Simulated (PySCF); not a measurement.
# Spectroscopy problems

Single conformer, isolated molecule, averaged over atoms made equivalent by symmetry, fast rotation or ring inversion, non-relativistic. Coordinates at the GFN2-xTB level; shielding tensors at PBE0/pcSseg-1 (GIAO); couplings computed with B3LYP/pcJ-1 (spin–dipole term left out of most H,H and C,H couplings); PySCF.

Scale: 1H (31.72 ppm), 13C (186.93 ppm) vs TMS (reference shieldings calculated alike). Multiplet labels drop J under 1 Hz and among equivalent protons, and merge close values. Unscaled 3J(H,H) run several per cent high. Splittings of carbon signals by F and P are missing where no couplings were computed. Where no couplings were computed, multiplicities follow the n + 1 count of equivalent neighbours, and m marks all less simple cases (inequivalent or close neighbours, rings, F or P nearby). Shifts are as computed. Against solution values, carbons near 30 ppm lie about +3 ppm off and those near 130 ppm about +5 ppm. Of 1211 compounds with measured shifts, 218 miss one by over three times the rms of a fit or turn the order of signals round; such compounds aren't used in these exercises.

Question: C₃H₆O₃. 1H NMR (600 MHz, computed): δ 5.23 (s, 6H). 13C{1H} NMR (computed): δ 96.2. Identify the compound.

Answer: 1,3,5-trioxane (C1OCOCO1). Rings plus π bonds: 1 (1 ring in the answer). 1 carbon signal for 3 carbons: some carbons are equivalent by symmetry or fast rotation. Carbon types of the structure: 3 × CH2, which accounts for all hydrogens. δC 96.2: sp3 carbon bearing two oxygens; 2 electronegative neighbours deshield it. δH 5.23: hydrogen on an sp3 carbon bearing two oxygens; its carbon carries O, an electronegative neighbour.

This is the structure that produced the data.

Question: C₉H₈FP. 1H NMR (500 MHz, computed): δ 7.76 (m, 1H), 7.62 (m, 1H), 7.28 (m, 1H), 7.16 (m, 1H), 5.43 (m, 1H), 2.20 (s, 3H). 13C{1H} NMR (computed): δ 171.9, 146.5, 135.5, 132.5, 121.9, 119.6, 111.1, 79.3, 6.2. Identify the compound.

Answer: `CC#CPc1cccc(F)c1`. 9 carbon signals for 9 carbons: no two carbons are equivalent. Carbon types of the structure: 4 × C, 4 × CH, 1 × CH3, leaving 1 H on heteroatoms. δC 171.9: aromatic carbon bearing fluorine; an ipso carbon deshielded by its heteroatom. δC 146.5: substituted aromatic carbon. δC 135.5, 132.5, 121.9, 119.6: aromatic CH. δC 111.1, 79.3: alkyne carbon.

The data come from this structure; uniqueness wasn't tested.

Wall times: B3LYP/pcJ-1 indirect spin-spin coupling (12 atoms), 24 s; PBE0/pcSseg-1 NMR shielding (2 runs, 12 to 19 atoms), 12 s to 2.4 min each. They ran on one thread (processor not recorded). The times give a sense of scale, and aren't a controlled comparison.
